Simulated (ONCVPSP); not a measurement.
**Debugging a pseudopotential input (neptunium (Np), ONCVPSP 4.0.1)**

Command:

```bash
oncvpspnr.x < Np.dat > Np.out
```

Input:

```
# ATOM AND REFERENCE CONFIGURATION
# atsym  z   nc   nv     iexc    psfile
  Np 93.00   13    6  -001012      upf
#
#   n    l    f
    1    0    2.00
    2    0    2.00
    2    1    6.00
    3    0    2.00
    3    1    6.00
    3    2   10.00
    4    0    2.00
    4    1    6.00
    4    2   10.00
    4    3   14.00
    5    0    2.00
    5    1    6.00
    5    2   10.00
    5    3    4.00
    6    0    2.00
    6    1    6.00
    6    2    1.00
    7    0    1.50
    7    1    0.50
#
# PSEUDOPOTENTIAL AND OPTIMIZATION
# lmax
    3
#
#   l,   rc,      ep,       ncon, nbas, qcut
    0    3.05    0.00    4    8    4.00
    1    2.95    0.00    5    8    4.60
    2    2.65    0.00    5    9    3.80
    3    1.45    0.00    4    8   11.50
#
# LOCAL POTENTIAL
# lloc, lpopt,  rc(5),   dvloc0
    0    5    1.45   -1.00
#
# VANDERBILT-KLEINMAN-BYLANDER PROJECTORs
# l, nproj, debl
    0    2    2.20
    1    3    1.80
    2    2    1.70
    3    2    4.00
#
# MODEL CORE CHARGE
# icmod, fcfact, rcfact
    3    5.25    1.60
#
# LOG DERIVATIVE ANALYSIS
# epsh1, epsh2, depsh
   -3.00    5.00    0.02
#
# OUTPUT GRID
# rlmax, drl
    6.00    0.01
#
# TEST CONFIGURATIONS
# ncnf
    4
# nvcnf
#   n    l    f
    6
    5    3    4.00
    6    0    2.00
    6    1    6.00
    6    2    1.00
    7    0    2.00
    7    1    0.00
#
    6
    5    3    4.00
    6    0    2.00
    6    1    6.00
    6    2    1.00
    7    0    1.00
    7    1    0.00
#
    6
    5    3    4.00
    6    0    2.00
    6    1    6.00
    6    2    1.00
    7    0    0.00
    7    1    0.00
#
    6
    5    3    4.00
    6    0    2.00
    6    1    6.00
    6    2    1.50
    7    0    1.50
    7    1    0.00
#
```

This is an input that runs to its end, with one change: lloc set to 0. The unchanged file is no sound one. Note: ghosts flagged at negative energy: s at -99.4 eV; GHOST(+) flagged for p at 95.3 eV, d at 109.6 eV. A true bound ghost makes a file unfit for plane-wave use.

Problem. How does the run end?

Solution. The program refuses the input: "test_data: rc < rc(lloc) for l = 1. Not allowed.". (oncvpspnr.x prints a scalar-relativistic banner.)

```
ONCVPSP  (Optimized Norm-Conservinng Vanderbilt PSeudopotential)
scalar-relativistic version 4.0.1

test_data: rc < rc(lloc) for l = 1.  Not allowed.
test_data: rc < rc(lloc) for l = 2.  Not allowed.
test_data: rc < rc(lloc) for l = 3.  Not allowed.
ERROR: test_data found   3 ERROR; stopping
```
